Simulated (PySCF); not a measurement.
PySCF input file for C3H5FO2, SMILES OC([C@H](C)F)=O, M06-2X/def2-TZVP. The structure is a stationary point at PBE0-D3(BJ)/def2-SVP. The values are those of a single conformer.

```python
import numpy as np
from pyscf import gto, scf, dft, lo
from pyscf.data import radii
from pyscf.prop.polarizability import rks as pol

mol = gto.M(
    atom='''
    C    -1.39265962   -0.55340110    1.08438132
    C    -0.61947448    0.42415436    0.22925403
    F    -1.25525008    0.62353262   -0.96549465
    C     0.81004044   -0.04428205    0.01689726
    O     1.52407514   -0.37550584    0.92618877
    O     1.18747061   -0.03056311   -1.25773002
    H    -1.50009580   -1.51345105    0.55856571
    H    -0.85753631   -0.72462920    2.02760108
    H    -2.39360681   -0.15563104    1.29969820
    H    -0.54216388    1.40058307    0.74335446
    H     2.11084947   -0.32894100   -1.27063332
    ''',
    basis='def2-TZVP',
    charge=0,
    spin=0,
    max_memory=1600,
    verbose=4,
)
mf = dft.RKS(mol, xc='m06-2x').density_fit(auxbasis='def2-universal-jkfit')
mf.grids.level = 4
mf.conv_tol = 1e-10
mf.max_cycle = 100
mf.kernel()
mf.analyze()

# [left out here: the lines that compute and print the populations, bond orders and multipoles]
```

Log of the run:

```
PySCF version 2.14.0

[INPUT] verbose = 4
[INPUT] num. atoms = 11
[INPUT] num. electrons = 48
[INPUT] charge = 0
[INPUT] spin (= nelec alpha-beta = 2S) = 0
[INPUT] symmetry False subgroup None
[INPUT] Mole.unit = angstrom
[INPUT] Symbol           X                Y                Z      unit          X                Y                Z       unit  Magmom
[INPUT]  1 C     -1.392659620000  -0.553401100000   1.084381320000 AA   -2.631745266541  -1.045776516033   2.049183709394 Bohr   0.0
[INPUT]  2 C     -0.619474480000   0.424154360000   0.229254030000 AA   -1.170637108357   0.801535574940   0.433227329653 Bohr   0.0
[INPUT]  3 F     -1.255250080000   0.623532620000  -0.965494650000 AA   -2.372078869038   1.178305881532  -1.824520463233 Bohr   0.0
[INPUT]  4 C      0.810040440000  -0.044282050000   0.016897260000 AA    1.530754581422  -0.083680946734   0.031931193656 Bohr   0.0
[INPUT]  5 O      1.524075140000  -0.375505840000   0.926188770000 AA    2.880084607858  -0.709603195775   1.750243114948 Bohr   0.0
[INPUT]  6 O      1.187470610000  -0.030563110000  -1.257730020000 AA    2.243994233870  -0.057755907415  -2.376765276444 Bohr   0.0
[INPUT]  7 H     -1.500095800000  -1.513451050000   0.558565710000 AA   -2.834770222610  -2.860007987435   1.055536214473 Bohr   0.0
[INPUT]  8 H     -0.857536310000  -0.724629200000   2.027601080000 AA   -1.620508767770  -1.369350729863   3.831610731072 Bohr   0.0
[INPUT]  9 H     -2.393606810000  -0.155631040000   1.299698200000 AA   -4.523261320794  -0.294100042081   2.456073642590 Bohr   0.0
[INPUT] 10 H     -0.542163880000   1.400583070000   0.743354460000 AA   -1.024541247832   2.646718417003   1.404736342874 Bohr   0.0
[INPUT] 11 H      2.110849470000  -0.328941000000  -1.270633320000 AA    3.988927388483  -0.621608401141  -2.401148979547 Bohr   0.0

nuclear repulsion = 248.838205839318
number of shells = 86
number of NR pGTOs = 316
number of NR cGTOs = 216
basis = def2-TZVP
ecp = {}


[settings echo left out]
[...]
MO #186 energy= 6.19675748302261   occ= 0
MO #187 energy= 6.31502949356488   occ= 0
MO #188 energy= 6.3604712334897    occ= 0
MO #189 energy= 6.44052899778899   occ= 0
MO #190 energy= 6.4631171412412    occ= 0
MO #191 energy= 6.62992644722465   occ= 0
MO #192 energy= 6.68669416964544   occ= 0
MO #193 energy= 6.73975453423885   occ= 0
MO #194 energy= 6.80735019539768   occ= 0
MO #195 energy= 6.87306252946769   occ= 0
MO #196 energy= 6.93032299652248   occ= 0
MO #197 energy= 6.93773753779192   occ= 0
MO #198 energy= 7.02143932731621   occ= 0
MO #199 energy= 7.03370978456625   occ= 0
MO #200 energy= 7.08490333313253   occ= 0
MO #201 energy= 7.08935945463331   occ= 0
MO #202 energy= 7.23488203715524   occ= 0
MO #203 energy= 7.28370134172904   occ= 0
MO #204 energy= 7.32819061092867   occ= 0
MO #205 energy= 7.4345707134699    occ= 0
MO #206 energy= 8.4045649560636    occ= 0
MO #207 energy= 8.43628021175041   occ= 0
MO #208 energy= 8.81807435632719   occ= 0
MO #209 energy= 8.88997830186109   occ= 0
MO #210 energy= 9.01080000175241   occ= 0
MO #211 energy= 22.3757952666036   occ= 0
MO #212 energy= 22.5842668414207   occ= 0
MO #213 energy= 23.3752341256342   occ= 0
MO #214 energy= 43.9130010378711   occ= 0
MO #215 energy= 43.9986484074453   occ= 0
MO #216 energy= 57.4816892016177   occ= 0
 ** Mulliken pop on meta-lowdin orthogonal AOs  **
 ** Mulliken pop  **
pop of  0 C 1s            1.99995
pop of  0 C 2s            1.02771
pop of  0 C 3s            0.00221
pop of  0 C 4s            0.00111
pop of  0 C 5s            0.00003
pop of  0 C 2px           1.10507
pop of  0 C 2py           1.08218
pop of  0 C 2pz           1.10231
pop of  0 C 3px           0.00330
pop of  0 C 3py           0.00272
pop of  0 C 3pz           0.00331
pop of  0 C 4px           0.00051
pop of  0 C 4py           0.00033
pop of  0 C 4pz           0.00039
pop of  0 C 3dxy          0.00105
pop of  0 C 3dyz          0.00120
pop of  0 C 3dz^2         0.00075
pop of  0 C 3dxz          0.00139
pop of  0 C 3dx2-y2       0.00082
pop of  0 C 4dxy          0.00014
pop of  0 C 4dyz          0.00018
pop of  0 C 4dz^2         0.00033
pop of  0 C 4dxz          0.00013
pop of  0 C 4dx2-y2       0.00041
pop of  0 C 4f-3          0.00036
pop of  0 C 4f-2          0.00034
pop of  0 C 4f-1          0.00008
pop of  0 C 4f+0          0.00022
pop of  0 C 4f+1          0.00047
pop of  0 C 4f+2          0.00048
pop of  0 C 4f+3          0.00008
pop of  1 C 1s            1.99995
pop of  1 C 2s            0.97074
pop of  1 C 3s            0.00467
pop of  1 C 4s            0.00066
pop of  1 C 5s            0.00009
pop of  1 C 2px           0.93373
pop of  1 C 2py           1.09097
pop of  1 C 2pz           0.78050
pop of  1 C 3px           0.00603
pop of  1 C 3py           0.00462
pop of  1 C 3pz           0.00837
pop of  1 C 4px           0.00075
pop of  1 C 4py           0.00062
pop of  1 C 4pz           0.00034
pop of  1 C 3dxy          0.00160
pop of  1 C 3dyz          0.00358
pop of  1 C 3dz^2         0.00354
pop of  1 C 3dxz          0.00252
pop of  1 C 3dx2-y2       0.00182
pop of  1 C 4dxy          0.00023
pop of  1 C 4dyz          0.00023
pop of  1 C 4dz^2         0.00022
pop of  1 C 4dxz          0.00073
pop of  1 C 4dx2-y2       0.00033
pop of  1 C 4f-3          0.00035
pop of  1 C 4f-2          0.00040
pop of  1 C 4f-1          0.00022
pop of  1 C 4f+0          0.00037
pop of  1 C 4f+1          0.00042
pop of  1 C 4f+2          0.00056
pop of  1 C 4f+3          0.00012
pop of  2 F 1s            1.99999
pop of  2 F 2s            1.84016
pop of  2 F 3s            0.00435
pop of  2 F 4s            0.00050
pop of  2 F 5s            0.00002
pop of  2 F 2px           1.86525
pop of  2 F 2py           1.95674
pop of  2 F 2pz           1.63145
pop of  2 F 3px           0.00337
pop of  2 F 3py           0.00372
pop of  2 F 3pz           0.00172
pop of  2 F 4px           0.00037
pop of  2 F 4py           0.00031
pop of  2 F 4pz           0.00030
pop of  2 F 3dxy          0.00035
pop of  2 F 3dyz          0.00108
pop of  2 F 3dz^2         0.00230
pop of  2 F 3dxz          0.00237
pop of  2 F 3dx2-y2       0.00040
pop of  2 F 4dxy          0.00003
pop of  2 F 4dyz          0.00010
pop of  2 F 4dz^2         0.00021
pop of  2 F 4dxz          0.00021
pop of  2 F 4dx2-y2       0.00004
pop of  2 F 4f-3          0.00001
pop of  2 F 4f-2          0.00004
pop of  2 F 4f-1          0.00004
pop of  2 F 4f+0          0.00007
pop of  2 F 4f+1          0.00013
pop of  2 F 4f+2          0.00004
pop of  2 F 4f+3          0.00001
pop of  3 C 1s            1.99995
pop of  3 C 2s            0.88245
pop of  3 C 3s            0.00949
pop of  3 C 4s            0.00084
pop of  3 C 5s            0.00031
pop of  3 C 2px           0.94003
pop of  3 C 2py           0.78165
pop of  3 C 2pz           0.79577
pop of  3 C 3px           0.00934
pop of  3 C 3py           0.00396
pop of  3 C 3pz           0.01505
pop of  3 C 4px           0.00068
pop of  3 C 4py           0.00034
pop of  3 C 4pz           0.00105
pop of  3 C 3dxy          0.00182
pop of  3 C 3dyz          0.00692
pop of  3 C 3dz^2         0.00597
pop of  3 C 3dxz          0.00295
pop of  3 C 3dx2-y2       0.00256
pop of  3 C 4dxy          0.00027
pop of  3 C 4dyz          0.00011
pop of  3 C 4dz^2         0.00057
pop of  3 C 4dxz          0.00062
pop of  3 C 4dx2-y2       0.00024
pop of  3 C 4f-3          0.00058
pop of  3 C 4f-2          0.00040
pop of  3 C 4f-1          0.00049
pop of  3 C 4f+0          0.00078
pop of  3 C 4f+1          0.00089
pop of  3 C 4f+2          0.00043
pop of  3 C 4f+3          0.00042
pop of  4 O 1s            1.99998
pop of  4 O 2s            1.67908
pop of  4 O 3s            0.00979
pop of  4 O 4s            0.00041
pop of  4 O 5s            0.00007
pop of  4 O 2px           1.67065
pop of  4 O 2py           1.45415
pop of  4 O 2pz           1.63448
pop of  4 O 3px           0.00429
pop of  4 O 3py           0.00183
pop of  4 O 3pz           0.00401
pop of  4 O 4px           0.00034
pop of  4 O 4py           0.00029
pop of  4 O 4pz           0.00024
pop of  4 O 3dxy          0.00200
pop of  4 O 3dyz          0.00312
pop of  4 O 3dz^2         0.00346
pop of  4 O 3dxz          0.00623
pop of  4 O 3dx2-y2       0.00178
pop of  4 O 4dxy          0.00012
pop of  4 O 4dyz          0.00011
pop of  4 O 4dz^2         0.00019
pop of  4 O 4dxz          0.00032
pop of  4 O 4dx2-y2       0.00011
pop of  4 O 4f-3          0.00004
pop of  4 O 4f-2          0.00028
pop of  4 O 4f-1          0.00011
pop of  4 O 4f+0          0.00010
pop of  4 O 4f+1          0.00044
pop of  4 O 4f+2          0.00023
pop of  4 O 4f+3          0.00003
pop of  5 O 1s            1.99998
pop of  5 O 2s            1.61479
pop of  5 O 3s            0.00477
pop of  5 O 4s            0.00121
pop of  5 O 5s            0.00008
pop of  5 O 2px           1.48891
pop of  5 O 2py           1.77639
pop of  5 O 2pz           1.53609
pop of  5 O 3px           0.00580
pop of  5 O 3py           0.00355
pop of  5 O 3pz           0.00455
pop of  5 O 4px           0.00065
pop of  5 O 4py           0.00058
pop of  5 O 4pz           0.00067
pop of  5 O 3dxy          0.00164
pop of  5 O 3dyz          0.00235
pop of  5 O 3dz^2         0.00491
pop of  5 O 3dxz          0.00216
pop of  5 O 3dx2-y2       0.00247
pop of  5 O 4dxy          0.00011
pop of  5 O 4dyz          0.00013
pop of  5 O 4dz^2         0.00022
pop of  5 O 4dxz          0.00016
pop of  5 O 4dx2-y2       0.00017
pop of  5 O 4f-3          0.00029
pop of  5 O 4f-2          0.00006
pop of  5 O 4f-1          0.00008
pop of  5 O 4f+0          0.00021
pop of  5 O 4f+1          0.00037
pop of  5 O 4f+2          0.00008
pop of  5 O 4f+3          0.00020
pop of  6 H 1s            0.87133
pop of  6 H 2s            0.00433
pop of  6 H 3s            0.00251
pop of  6 H 2px           0.00003
pop of  6 H 2py           0.00059
pop of  6 H 2pz           0.00013
pop of  7 H 1s            0.85426
pop of  7 H 2s            0.00448
pop of  7 H 3s            0.00263
pop of  7 H 2px           0.00021
pop of  7 H 2py           0.00006
pop of  7 H 2pz           0.00060
pop of  8 H 1s            0.86795
pop of  8 H 2s            0.00439
pop of  8 H 3s            0.00248
pop of  8 H 2px           0.00063
pop of  8 H 2py           0.00006
pop of  8 H 2pz           0.00005
pop of  9 H 1s            0.86299
pop of  9 H 2s            0.00558
pop of  9 H 3s            0.00294
pop of  9 H 2px           0.00013
pop of  9 H 2py           0.00090
pop of  9 H 2pz           0.00037
pop of  10 H 1s           0.61757
pop of  10 H 2s           0.01007
pop of  10 H 3s           0.00634
pop of  10 H 2px          0.00094
pop of  10 H 2py          0.00131
pop of  10 H 2pz          0.00079
 [note: PySCF takes these on meta-Lowdin orbitals]
 ** Mulliken atomic charges  **
charge of    0C =     -0.33956
charge of    1C =      0.18073
charge of    2F =     -0.31569
charge of    3C =      0.53306
charge of    4O =     -0.47827
charge of    5O =     -0.45360
charge of    6H =      0.12108
charge of    7H =      0.13775
charge of    8H =      0.12443
charge of    9H =      0.12709
charge of   10H =      0.36298
Dipole moment(X, Y, Z, Debye): -0.06098, -0.04202,  0.21711
Mulliken charges [-0.4362  0.1036 -0.2137  0.3096 -0.3348 -0.3748  0.1527  0.1664  0.155
  0.1334  0.3388] spin [0. 0. 0. 0. 0. 0. 0. 0. 0. 0. 0.]
lowdin charges [-0.2774 -0.3433  0.131  -0.5055  0.1009  0.1233  0.1337  0.1417  0.131
  0.1578  0.2068] spin [0. 0. 0. 0. 0. 0. 0. 0. 0. 0. 0.]
meta_lowdin charges [-0.3396  0.1807 -0.3157  0.5331 -0.4783 -0.4536  0.1211  0.1378  0.1244
  0.1271  0.363 ] spin [0. 0. 0. 0. 0. 0. 0. 0. 0. 0. 0.]
IAO charges [-0.4255  0.1528 -0.3244  0.5502 -0.4876 -0.4788  0.1509  0.1671  0.1543
  0.1578  0.3831] spin [0. 0. 0. 0. 0. 0. 0. 0. 0. 0. 0.]
bond order C1-C2: Mayer 0.983, Wiberg (Lowdin) 1.265
bond order C1-F3: Mayer -0.009, Wiberg (Lowdin) 0.104
bond order C2-F3: Mayer 1.010, Wiberg (Lowdin) 1.650
bond order C1-C4: Mayer -0.000, Wiberg (Lowdin) 0.155
bond order C2-C4: Mayer 0.942, Wiberg (Lowdin) 1.104
bond order C2-O5: Mayer 0.012, Wiberg (Lowdin) 0.164
bond order C4-O5: Mayer 2.024, Wiberg (Lowdin) 2.684
bond order C2-O6: Mayer -0.019, Wiberg (Lowdin) 0.125
bond order C4-O6: Mayer 1.226, Wiberg (Lowdin) 1.824
bond order O5-O6: Mayer 0.035, Wiberg (Lowdin) 0.185
bond order C1-H7: Mayer 0.958, Wiberg (Lowdin) 0.894
bond order C1-H8: Mayer 0.950, Wiberg (Lowdin) 0.886
bond order C1-H9: Mayer 0.971, Wiberg (Lowdin) 0.896
bond order C2-H10: Mayer 0.968, Wiberg (Lowdin) 0.812
bond order C4-H11: Mayer 0.020, Wiberg (Lowdin) 0.124
bond order O6-H11: Mayer 0.855, Wiberg (Lowdin) 0.955
dipole / D [-0.061  -0.042   0.2171] traceless quadrupole (Buckingham) / D A [[  2.3376   1.1211 -11.1544]
 [  1.1211   1.711    3.8055]
 [-11.1544   3.8055  -4.0486]]
ESP charges [-0.5016  0.3976 -0.2733  0.5433 -0.531  -0.56    0.1623  0.1407  0.1434
  0.0316  0.4471]
Isotropic polarizability 42.5593204299
Polarizability anisotropy 10.1790381983
```

The run converged.
